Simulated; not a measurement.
Correcting a cheap level on N-containing molecules

The atomisation enthalpy at 298 K in kJ/mol of 8 N-containing molecules: x at MP2/def2-SVP, y from tabulated heats of molecules and atoms (CRC Handbook of Chemistry and Physics). Shapes, held fixed at every level: PBE0-D4/def2-TZVP. Flexible molecules stand in one conformer, not always the lowest. Computed values hold a harmonic thermal term (PBE0-D4/def2-TZVP) and the atoms' spin-orbit lowering. Programs: an electronic-structure code.

| molecule | x (kJ/mol) | y (kJ/mol) |
| --- | --- | --- |
| CH6N2 (methylhydrazine) | 2668 | 2875 |
| C2H5NO (acetamide) | 3339 | 3484 |
| C3H9N (isopropylamine) | 4453 | ? |
| C4H11N (diethylamine) | 5557 | 5810 |
| C4H11N (tert-butylamine) | 5610 | 5859 |
| C4H9NO (isobutyramide) | 5627 | 5834 |
| C5H9N (valeronitrile) | 5822 | 6008 |
| C6H8N2 (adiponitrile) | 6661 | 6841 |

**Question.** Fit y = c + s·x to the known rows and predict y for C3H9N.

**Answer.** 
1. Means of the 7 rows: x = 5040.57, y = 5244.4.
2. Σ(Δx)² = 12695706, Σ(Δx·Δy) = 12788713, so the slope is 12788713/12695706 = 1.0073.
3. Intercept: 5244.4 − (1.0073) × 5040.57 = 167.0. The largest residual of the fit is 46.
4. C3H9N: 167.0 + 1.0073 × 4453 = 4653 kJ/mol.

The tabulated heats give 4669 kJ/mol, so the prediction is off by -16 kJ/mol, within the largest residual. Uncorrected, MP2/def2-SVP misses C3H9N by -216 kJ/mol, and the other rows by 204 on average. The line removes about 90 % of this miss. Left out in turn, the other rows are missed by 45 kJ/mol on average.

Run times: 16 timed runs behind this (inputs of 9 to 16 atoms) took 1.5 s to 5.1 min of wall time each (median 32 s), on 2 to 4 threads of various AMD EPYC and Arm Neoverse processors (where recorded), plus one NVIDIA H100 GPU for 6 of the runs. Some hosts and some GPUs were shared with other jobs. The program was a development build.
